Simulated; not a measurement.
Consider the ligand exchange at a Ga–C bond: `[BH2][GaH][CH2]CCl` + ethanol → `[BH2][GaH][O]CC` + `CCCl`.

Calculated with an electronic-structure code (gas phase, PBE0-D4/def2-TZVP geometries, no zero-point term in ΔE). CBS: MP2 limit from def2 TZ/QZ plus the TZ coupled-cluster correction, frozen cores. DFT in def2-TZVPP. For Ga outer-core shells are correlated without core-valence functions, which leaves a few kJ/mol of doubt a bond. Scalar relativity is left out up to krypton. Each species was taken in one conformer, which may not be the lowest. Close contacts that the SMILES don't draw, and that count in the energies: Cl···Ga 2.80 Å in `[BH2][GaH][CH2]CCl`.

CCSD(T)/CBS gives -76.3 kJ/mol.

Task: Another level gave -84.6 kJ/mol. Which?
A. PBE0-D4/def2-TZVPP
B. CCSD(T)/def2-TZVPP
C. SCS-MP2/def2-TZVPP
D. HF/def2-TZVPP

Result: C. SCS-MP2/def2-TZVPP -84.6, PBE0-D4 -71.5, CCSD(T)/def2-TZVPP -78.4, HF/def2-TZVPP -100.4 kJ/mol.

Largest T1 diagnostic among the species: 0.014.

In def2-TZVPP, CCSD(T) changes the Hartree–Fock value by +22.0 kJ/mol (the triples alone add +2.5 kJ/mol) and MP2 changes it by +21.9 kJ/mol. The D4 term adds +5.9 kJ/mol with B3LYP and +3.1 kJ/mol with PBE0; it sums over pairs of atoms, weighted by their polarisabilities, and B3LYP, whose exchange is more repulsive, gets the larger term.

CCSD(T)/CBS has its own doubt, a few kJ/mol and more with outer-core shells, so smaller differences from it don't rank the levels.

B3LYP here is the variant with VWN-RPA as its local correlation; programs differ in this.

Wall times of runs on species here (8 to 13 atoms): PBE0-D4/def2-TZVPP single point (4 runs), 2 to 5.5 s each on 2 to 4 threads, plus one NVIDIA H100 GPU for one of the runs; PBE0-D4/def2-TZVP vibrational analysis (3 runs), 63 s to 4.3 min each on 2 to 4 threads. They ran on various AMD EPYC and Arm Neoverse processors (where recorded). Some hosts and some GPUs were shared, so the times are rough. The program was a development build.
